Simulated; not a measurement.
Reaction (redistribution): `Cl[SiH2]I` + `C[S][Zn][Br]` → `CS[SiH2]I` + `[Cl][Zn][Br]`

Gas-phase electronic energies from the program, PBE0-D4/def2-TZVP geometries. CCSD(T)/CBS adds triple-zeta CCSD(T) − MP2 to the extrapolated MP2 energy (def2 sets, frozen cores). Functionals use def2-TZVPP. Elements past krypton have def2 core potentials. For Br, I outer-core shells are correlated without core-valence functions, which leaves a few kJ/mol of doubt a bond. Scalar relativity is left out up to krypton. One conformer a species, not always the lowest.

```json
{"species": "`Cl[SiH2]I`", "PBE energy (Eh)": "-1048.35759"}
{"species": "`C[S][Zn][Br]`", "PBE energy (Eh)": "-4790.89156"}
{"species": "`CS[SiH2]I`", "PBE energy (Eh)": "-1026.21531"}
{"species": "`[Cl][Zn][Br]`", "PBE energy (Eh)": "-4813.03820"}
```

Problem. Work out ΔE.

Solution. ΔE = (-1026.21531) + (-4813.03820) − (-1048.35759) − (-4790.89156) = -0.00436 Eh = -0.12 eV. CCSD(T)/CBS gives -0.21 eV.

Largest T1 diagnostic among the species: 0.012.

From PBE to PBE0 (25 % exact exchange), in def2-TZVPP and without D4, ΔE moves by −0.04 eV. In def2-TZVPP, CCSD(T) changes the Hartree–Fock value by +0.04 eV (the triples alone add +0.00 eV) and MP2 changes it by +0.06 eV. The D4 term adds −0.05 eV with B3LYP and −0.03 eV with PBE0; it sums over pairs of atoms, weighted by their polarisabilities, and B3LYP, whose exchange is more repulsive, gets the larger term.

B3LYP here is the variant with VWN-RPA as its local correlation; programs differ in this.

Wall-clock times of runs on species here (3 to 9 atoms): PBE0-D4/def2-TZVPP single point (4 runs), 1.4 to 3.2 s each; PBE0-D4/def2-TZVP relaxation (4 runs), 7 to 27 s each; PBE0-D4/def2-TZVP vibrational analysis (4 runs), 22 s to 2.2 min each; CCSD(T)/def2-TZVPP single point (2 runs), 8.5 to 93 s each. They ran on 2 to 4 threads of Arm Neoverse V2 or Intel Xeon Platinum 8581C (where recorded). Some hosts were shared, and the program was a development build.
